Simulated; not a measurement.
The same β-hydride elimination along the group B, Ga, In.

Program: an electronic-structure code. Geometries: PBE0-D4/def2-TZVP. ΔE: electronic, gas phase. CBS: MP2 limit from def2 TZ/QZ plus the TZ coupled-cluster correction, frozen cores. This one scheme is used for every species. DFT in def2-TZVPP. def2 core potentials past Kr. For Ga, In outer-core shells are correlated without core-valence functions, which leaves a few kJ/mol of doubt a bond. Scalar relativity is left out up to krypton. One conformer a species, not always the lowest.

```tsv
reaction	CCSD(T)/CBS(def2) (kcal/mol)
`CBNC` → `BC` + `C=N`	66.1
`C[NH][GaH][CH3]` → `[CH3][GaH2]` + `C=N`	44.3
`C[NH][InH][CH3]` → `[CH3][InH2]` + `C=N`	?
```

Question: Fill in the missing values. (Estimate.)

Answer: Computed: `C[NH][InH][CH3]` → `[CH3][InH2]` + `C=N`: +36.4 kcal/mol.

Largest T1 diagnostic: 0.015, for `C[NH][InH][CH3]`.

Wall times of runs on species here: PBE0-D4/def2-TZVP vibrational analysis (7 runs), 11 s to 3.2 min each. They ran on 2 to 4 threads of AMD EPYC 7B13 or Intel Xeon Platinum 8375C (where recorded). Some shared hosts; development build.
